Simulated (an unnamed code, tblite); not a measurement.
Cost and result up the ladder for Au(CO)I (AuCIO) (4 atoms). Total charge 0; singlet. Geometry: PBE0-D4/def2-SVP.

```xyz
4

Au   -0.4878    0.3631    0.0033
C     1.0581   -0.7867   -0.0081
O     1.9656   -1.4619   -0.0144
I    -2.5359    1.8855    0.0192
```

The unnamed code on 2 threads of Intel Xeon Platinum 8375C on a shared host; xTB runs through tblite. Times are rough, summed over both states, and most runs start from the orbitals of an earlier one. PBE0-D4/def2-TZVP serves as the yardstick here, not as an exact answer. The other state is a doublet.

In the def2 sets Au, I take a core potential; there is no spin–orbit coupling. The xTB rows come from tblite. HOMO above LUMO, or a gap near zero within one spin, warns that the state may not be the lowest or that an electron is smeared out.

Run but left out: LDA (SPW92)/def2-TZVP (charge +1 doublet: an occupied level 0.15 eV above an empty one).

Raw xTB energies of ions are shifted by several eV.

```json
{"level": "GFN2-xTB", "functions": "26", "wall time": "–", "vertical IE (eV)": "14.11", "difference from PBE0-D4/def2-TZVP (eV)": "4.90", "remarks": "–"}
{"level": "GFN1-xTB", "functions": "26", "wall time": "–", "vertical IE (eV)": "14.52", "difference from PBE0-D4/def2-TZVP (eV)": "5.30", "remarks": "–"}
{"level": "PBE-D4/def2-TZVP", "functions": "152", "wall time": "16 s", "vertical IE (eV)": "9.24", "difference from PBE0-D4/def2-TZVP (eV)": "0.03", "remarks": "gap within one spin near zero (+1 doublet)"}
{"level": "PBE0-D4/def2-TZVP (with forces)", "functions": "152", "wall time": "27 s", "vertical IE (eV)": "9.22", "difference from PBE0-D4/def2-TZVP (eV)": "0.00", "remarks": "–"}
```
